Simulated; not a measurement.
Values are calculated unless marked as measured or tabulated.
Removal energies from the polonium ion Po5+, [Xe] 4f14 5d10 6s1, by Delta-SCF beside the eigenvalue of the level emptied. Code: a radial shooting solver on a logarithmic mesh with Libxc functionals. Model: non-relativistic Kohn-Sham, PBE, spin-polarised, spherical densities, point nucleus. Open shells are filled with parallel spins first.

6s: final configuration [Xe] 4f14 5d10; Delta-SCF (eV) 64.477; -eigenvalue (eV) 59.256
5d: final configuration [Xe] 4f14 5d9 6s1; Delta-SCF (eV) 98.335; -eigenvalue (eV) 89.508
5p: final configuration [Kr] 4d10 4f14 5s2 5p5 5d10 6s1; Delta-SCF (eV) 161.81; -eigenvalue (eV) 151.94
5s: final configuration [Kr] 4d10 4f14 5s1 5p6 5d10 6s1; Delta-SCF (eV) 199.70; -eigenvalue (eV) 189.45

Timing: 5 timed runs behind this needed 0.16 to 0.17 s of wall time each (median 0.16 s), on one thread (processor not recorded).
